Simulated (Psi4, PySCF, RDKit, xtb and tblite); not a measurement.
Conformational energy of SMILES [SiH2](CS)c1ccccc1 (C7H10SSi). Scanned: dihedral H10–S1–C2–Si3; all other coordinates were relaxed at GFN2-xTB. Points at φ and −φ are mirror images. Heavy atoms are numbered in the order of the SMILES SC[SiH2]c1ccccc1, hydrogens after them in the order of the atoms that carry them; the mirror image has the same energies with the sign of each dihedral reversed.

- GFN2-xTB (xtb and tblite)
- UFF // GFN2-xTB (RDKit)
- RKS-B3LYP/6-31G* = restricted B3LYP/6-31G*, spherical d, density fitting // GFN2-xTB (PySCF 2.14.0)
- PBE-D3(BJ)/def2-SVP // GFN2-xTB (Psi4)

Energies relative to the lowest point of each profile, in kJ/mol; the last columns give the difference from PBE-D3(BJ):

```json
[
 {"φ / °": "-165", "GFN2-xTB": "4.5", "UFF": "1.0", "RKS-B3LYP/6-31G*": "3.0", "PBE-D3(BJ)/def2-SVP": "5.7", "GFN2-xTB − PBE-D3(BJ)/def2-SVP": "-1.3", "UFF − PBE-D3(BJ)/def2-SVP": "-4.7", "RKS-B3LYP/6-31G* − PBE-D3(BJ)/def2-SVP": "-2.7"},
 {"φ / °": "-150", "GFN2-xTB": "5.8", "UFF": "3.6", "RKS-B3LYP/6-31G*": "4.3", "PBE-D3(BJ)/def2-SVP": "6.8", "GFN2-xTB − PBE-D3(BJ)/def2-SVP": "-1.0", "UFF − PBE-D3(BJ)/def2-SVP": "-3.2", "RKS-B3LYP/6-31G* − PBE-D3(BJ)/def2-SVP": "-2.5"},
 {"φ / °": "-135", "GFN2-xTB": "7.0", "UFF": "6.2", "RKS-B3LYP/6-31G*": "5.9", "PBE-D3(BJ)/def2-SVP": "8.0", "GFN2-xTB − PBE-D3(BJ)/def2-SVP": "-0.9", "UFF − PBE-D3(BJ)/def2-SVP": "-1.7", "RKS-B3LYP/6-31G* − PBE-D3(BJ)/def2-SVP": "-2.1"},
 {"φ / °": "-120", "GFN2-xTB": "7.2", "UFF": "7.6", "RKS-B3LYP/6-31G*": "6.6", "PBE-D3(BJ)/def2-SVP": "8.2", "GFN2-xTB − PBE-D3(BJ)/def2-SVP": "-1.0", "UFF − PBE-D3(BJ)/def2-SVP": "-0.5", "RKS-B3LYP/6-31G* − PBE-D3(BJ)/def2-SVP": "-1.5"},
 {"φ / °": "-105", "GFN2-xTB": "5.9", "UFF": "7.1", "RKS-B3LYP/6-31G*": "5.8", "PBE-D3(BJ)/def2-SVP": "6.6", "GFN2-xTB − PBE-D3(BJ)/def2-SVP": "-0.7", "UFF − PBE-D3(BJ)/def2-SVP": "0.5", "RKS-B3LYP/6-31G* − PBE-D3(BJ)/def2-SVP": "-0.8"},
 {"φ / °": "-90", "GFN2-xTB": "3.5", "UFF": "5.1", "RKS-B3LYP/6-31G*": "3.6", "PBE-D3(BJ)/def2-SVP": "3.9", "GFN2-xTB − PBE-D3(BJ)/def2-SVP": "-0.4", "UFF − PBE-D3(BJ)/def2-SVP": "1.2", "RKS-B3LYP/6-31G* − PBE-D3(BJ)/def2-SVP": "-0.3"},
 {"φ / °": "-75", "GFN2-xTB": "1.2", "UFF": "3.1", "RKS-B3LYP/6-31G*": "1.3", "PBE-D3(BJ)/def2-SVP": "1.3", "GFN2-xTB − PBE-D3(BJ)/def2-SVP": "-0.1", "UFF − PBE-D3(BJ)/def2-SVP": "1.8", "RKS-B3LYP/6-31G* − PBE-D3(BJ)/def2-SVP": "0.1"},
 {"φ / °": "-60", "GFN2-xTB": "0.0", "UFF": "2.7", "RKS-B3LYP/6-31G*": "0.0", "PBE-D3(BJ)/def2-SVP": "0.0", "GFN2-xTB − PBE-D3(BJ)/def2-SVP": "0.0", "UFF − PBE-D3(BJ)/def2-SVP": "2.7", "RKS-B3LYP/6-31G* − PBE-D3(BJ)/def2-SVP": "0.0"},
 {"φ / °": "-45", "GFN2-xTB": "0.3", "UFF": "4.4", "RKS-B3LYP/6-31G*": "0.1", "PBE-D3(BJ)/def2-SVP": "0.3", "GFN2-xTB − PBE-D3(BJ)/def2-SVP": "0.0", "UFF − PBE-D3(BJ)/def2-SVP": "4.1", "RKS-B3LYP/6-31G* − PBE-D3(BJ)/def2-SVP": "-0.3"},
 {"φ / °": "-30", "GFN2-xTB": "1.6", "UFF": "7.6", "RKS-B3LYP/6-31G*": "1.4", "PBE-D3(BJ)/def2-SVP": "2.0", "GFN2-xTB − PBE-D3(BJ)/def2-SVP": "-0.4", "UFF − PBE-D3(BJ)/def2-SVP": "5.6", "RKS-B3LYP/6-31G* − PBE-D3(BJ)/def2-SVP": "-0.6"},
 {"φ / °": "-15", "GFN2-xTB": "3.0", "UFF": "10.6", "RKS-B3LYP/6-31G*": "3.0", "PBE-D3(BJ)/def2-SVP": "4.1", "GFN2-xTB − PBE-D3(BJ)/def2-SVP": "-1.0", "UFF − PBE-D3(BJ)/def2-SVP": "6.6", "RKS-B3LYP/6-31G* − PBE-D3(BJ)/def2-SVP": "-1.0"},
 {"φ / °": "0", "GFN2-xTB": "3.6", "UFF": "11.8", "RKS-B3LYP/6-31G*": "3.7", "PBE-D3(BJ)/def2-SVP": "4.9", "GFN2-xTB − PBE-D3(BJ)/def2-SVP": "-1.3", "UFF − PBE-D3(BJ)/def2-SVP": "6.9", "RKS-B3LYP/6-31G* − PBE-D3(BJ)/def2-SVP": "-1.2"},
 {"φ / °": "15", "GFN2-xTB": "3.0", "UFF": "10.6", "RKS-B3LYP/6-31G*": "3.0", "PBE-D3(BJ)/def2-SVP": "4.1", "GFN2-xTB − PBE-D3(BJ)/def2-SVP": "-1.0", "UFF − PBE-D3(BJ)/def2-SVP": "6.6", "RKS-B3LYP/6-31G* − PBE-D3(BJ)/def2-SVP": "-1.0"},
 {"φ / °": "30", "GFN2-xTB": "1.6", "UFF": "7.6", "RKS-B3LYP/6-31G*": "1.4", "PBE-D3(BJ)/def2-SVP": "2.0", "GFN2-xTB − PBE-D3(BJ)/def2-SVP": "-0.4", "UFF − PBE-D3(BJ)/def2-SVP": "5.6", "RKS-B3LYP/6-31G* − PBE-D3(BJ)/def2-SVP": "-0.6"},
 {"φ / °": "45", "GFN2-xTB": "0.3", "UFF": "4.4", "RKS-B3LYP/6-31G*": "0.1", "PBE-D3(BJ)/def2-SVP": "0.3", "GFN2-xTB − PBE-D3(BJ)/def2-SVP": "0.0", "UFF − PBE-D3(BJ)/def2-SVP": "4.1", "RKS-B3LYP/6-31G* − PBE-D3(BJ)/def2-SVP": "-0.3"},
 {"φ / °": "60", "GFN2-xTB": "0.0", "UFF": "2.7", "RKS-B3LYP/6-31G*": "0.0", "PBE-D3(BJ)/def2-SVP": "0.0", "GFN2-xTB − PBE-D3(BJ)/def2-SVP": "0.0", "UFF − PBE-D3(BJ)/def2-SVP": "2.7", "RKS-B3LYP/6-31G* − PBE-D3(BJ)/def2-SVP": "0.0"},
 {"φ / °": "75", "GFN2-xTB": "1.2", "UFF": "3.1", "RKS-B3LYP/6-31G*": "1.3", "PBE-D3(BJ)/def2-SVP": "1.3", "GFN2-xTB − PBE-D3(BJ)/def2-SVP": "-0.1", "UFF − PBE-D3(BJ)/def2-SVP": "1.8", "RKS-B3LYP/6-31G* − PBE-D3(BJ)/def2-SVP": "0.1"},
 {"φ / °": "90", "GFN2-xTB": "3.5", "UFF": "5.1", "RKS-B3LYP/6-31G*": "3.6", "PBE-D3(BJ)/def2-SVP": "3.9", "GFN2-xTB − PBE-D3(BJ)/def2-SVP": "-0.4", "UFF − PBE-D3(BJ)/def2-SVP": "1.2", "RKS-B3LYP/6-31G* − PBE-D3(BJ)/def2-SVP": "-0.3"},
 {"φ / °": "105", "GFN2-xTB": "5.9", "UFF": "7.1", "RKS-B3LYP/6-31G*": "5.8", "PBE-D3(BJ)/def2-SVP": "6.6", "GFN2-xTB − PBE-D3(BJ)/def2-SVP": "-0.7", "UFF − PBE-D3(BJ)/def2-SVP": "0.5", "RKS-B3LYP/6-31G* − PBE-D3(BJ)/def2-SVP": "-0.8"},
 {"φ / °": "120", "GFN2-xTB": "7.2", "UFF": "7.6", "RKS-B3LYP/6-31G*": "6.6", "PBE-D3(BJ)/def2-SVP": "8.2", "GFN2-xTB − PBE-D3(BJ)/def2-SVP": "-1.0", "UFF − PBE-D3(BJ)/def2-SVP": "-0.5", "RKS-B3LYP/6-31G* − PBE-D3(BJ)/def2-SVP": "-1.5"},
 {"φ / °": "135", "GFN2-xTB": "7.0", "UFF": "6.2", "RKS-B3LYP/6-31G*": "5.9", "PBE-D3(BJ)/def2-SVP": "8.0", "GFN2-xTB − PBE-D3(BJ)/def2-SVP": "-0.9", "UFF − PBE-D3(BJ)/def2-SVP": "-1.7", "RKS-B3LYP/6-31G* − PBE-D3(BJ)/def2-SVP": "-2.1"},
 {"φ / °": "150", "GFN2-xTB": "5.8", "UFF": "3.6", "RKS-B3LYP/6-31G*": "4.3", "PBE-D3(BJ)/def2-SVP": "6.8", "GFN2-xTB − PBE-D3(BJ)/def2-SVP": "-1.0", "UFF − PBE-D3(BJ)/def2-SVP": "-3.2", "RKS-B3LYP/6-31G* − PBE-D3(BJ)/def2-SVP": "-2.5"},
 {"φ / °": "165", "GFN2-xTB": "4.5", "UFF": "1.0", "RKS-B3LYP/6-31G*": "3.0", "PBE-D3(BJ)/def2-SVP": "5.7", "GFN2-xTB − PBE-D3(BJ)/def2-SVP": "-1.3", "UFF − PBE-D3(BJ)/def2-SVP": "-4.7", "RKS-B3LYP/6-31G* − PBE-D3(BJ)/def2-SVP": "-2.7"},
 {"φ / °": "180", "GFN2-xTB": "4.0", "UFF": "0.0", "RKS-B3LYP/6-31G*": "2.6", "PBE-D3(BJ)/def2-SVP": "5.3", "GFN2-xTB − PBE-D3(BJ)/def2-SVP": "-1.4", "UFF − PBE-D3(BJ)/def2-SVP": "-5.3", "RKS-B3LYP/6-31G* − PBE-D3(BJ)/def2-SVP": "-2.8"}
]
```

GFN2-xTB is furthest from PBE-D3(BJ)/def2-SVP at 180 (-1.4 kJ/mol, below); its mean absolute difference over the points is 0.7 kJ/mol.

UFF is furthest from PBE-D3(BJ)/def2-SVP at 0 (6.9 kJ/mol, above); its mean absolute difference over the points is 3.2 kJ/mol.

RKS-B3LYP/6-31G* is furthest from PBE-D3(BJ)/def2-SVP at 180 (-2.8 kJ/mol, below); its mean absolute difference over the points is 1.2 kJ/mol.
